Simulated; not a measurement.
The numbers below are computed, except where a source is named.
Species: C V. Configuration: [He].

Code: a radial shooting solver on a logarithmic mesh with Libxc functionals. Model: scalar-relativistic Kohn-Sham, SCAN, spin-polarised, spherical densities, finite nucleus; meta-GGA in the generalised Kohn-Sham scheme; Fermi nuclear charge, rms radius 2.4702 fm.

Energy parts (eV):
| part | energy |
|---|---|
| total | -882.293 |
| kinetic | 881.986 |
| electron-nucleus | -1858.909 |
| Hartree | 191.866 |
| exchange-correlation | -97.236 |

Orbitals (lengths in bohr, moments of r in powers of bohr; <r^-3> diverges for s and p1/2):
orbital  occ.  eigenvalue (eV)     <r>  <1/r>  <r^-3>
1s          2        -361.5212  0.2671  5.693       -

The highest occupied level is 1s at -361.52 eV. The electron density at the nucleus is 125.4 e/bohr^3 (large components only). For comparison, the ionisation energy in NIST's Atomic Spectra Database is 392.09 eV (theoretical). In exact Kohn-Sham theory the highest level is minus the ionisation energy, but local and semilocal functionals leave it too shallow, through self-interaction and a potential that decays too fast; potentials with the right tail come closer. Summed over all electrons, <r^2> = 0.1924 bohr^2, which gives a Langevin (diamagnetic) susceptibility term of -0.152 x 10^-6 cm^3/mol.

Cost: the run behind this needed 0.12 s of wall time on one thread (processor not recorded).
